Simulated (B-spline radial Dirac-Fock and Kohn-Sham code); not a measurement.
Auger decay of the 4d5/2 hole in Md²⁺

System: Md²⁺, 1s2 2s2 2p6 3s2 3p6 3d10 4s2 4p6 4d10 4f14 5s2 5p6 5d10 5f13 6s2 6p6.

Method: one-electron (LDA, Dirac) transition rates at Dirac-Fock energies. Computed with an atomic code on a B-spline grid. Kinetic energies are configuration averages from the vacuum level; the two-hole energies are estimated from single-hole states.

```csv
transition,kinetic energy (eV),width (meV),share (%)
N5-N7O2,–,1040,14.9
N5-N6O3,–,110,1.6
N5-N7O3,–,852,12.2
N5-N6O4,–,57.8,0.8
N5-N6O5,–,763,11.0
N5-N7O4,–,866,12.4
N5-O1O3,238.8,23.0,0.3
N5-N7O5,–,1490,21.4
N5-O2O3,322.7,25.3,0.4
N5-N7P1,–,176,2.5
N5-N7P2,–,154,2.2
N5-O1O5,379.6,95.9,1.4
N5-N7P3,–,112,1.6
N5-N7O6,–,81.9,1.2
N5-N7O7,–,133,1.9
N5-O2O5,465.0,92.5,1.3
N5-O1O6,521.2,23.0,0.3
N5-O1O7,523.7,35.6,0.5
N5-O3O5,569.0,118,1.7
N5-O4O5,694.4,121,1.7
N5-O5O5,710.1,134,1.9
N5-O5O6,851.5,95.5,1.4
N5-O5O7,854.5,113,1.6
```

A dash stands for an energy that rests on an unreliable hole state.

Coster-Kronig rates are the weakest part of this model and often come out 1.5 to 2.5 times too large. Channels within a few eV of threshold rest on estimated energies and may be closed in reality. The listed channels hold 96 % of the non-radiative rate. Summed by principal shells, of 6.96 eV in all: NNO 77.8 %, NOO 14.4 %, NNP 6.9 %, NOP 0.9 %.
